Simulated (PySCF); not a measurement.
Cartesian coordinates in Å; atom numbers follow the order of the lines, from 1:
```xyz
9

W    -0.004    0.011   -1.603
C     0.004   -0.003    0.133
C     0.005   -0.011    1.598
H     0.537    0.869    1.995
H    -1.025    0.007    1.990
H     0.502   -0.915    1.986
F     1.816    0.022   -2.046
F    -0.926    1.590   -2.012
F    -0.909   -1.569   -2.042
```

One conformer, scalar relativity only through the core potential, in vacuum, one averaged value for each set of equivalent atoms. PBE0/pcSseg-1 (def2-TZVP on W) with gauge-including orbitals; coordinates at the PBE0-D3(BJ)/def2-SVP level; PySCF.

References, each an isolated molecule treated in the same way: ¹³C, ¹H vs TMS; ¹⁹F against CFCl3.

```
   atoms  nucleus  count  δ (ppm)
F7/F8/F9      ¹⁹F      3        ?
      C3      ¹³C      1     34.4
H4/H5/H6       ¹H      3        ?
      C2      ¹³C      1    293.7
```

Problem. Fill in the missing shifts.

Solution. 
- H4/H5/H6: 2.15 ppm, hydrogen on a carbon bonded to C
- F7/F8/F9: 37.5 ppm, fluorine bonded to W

W is described by an effective core potential, so it has no shielding of its own here; spin–orbit effects on the atoms bonded to it, which can be large, are absent, and the values of these neighbours are rough. Shifts are as computed, not scaled to solution data. Of 1211 compounds with measured shifts, 218 miss one by over three times the rms of a fit or turn the order of signals round; such compounds aren't used in these exercises. Unscaled 19F shifts against computed CFCl3 carry errors that often reach 10 to 50 ppm.

Cost: the PBE0/pcSseg-1 W:def2-TZVP NMR shielding run behind this (9 atoms in its input) needed 23 s (wall time) on one thread (processor not recorded).
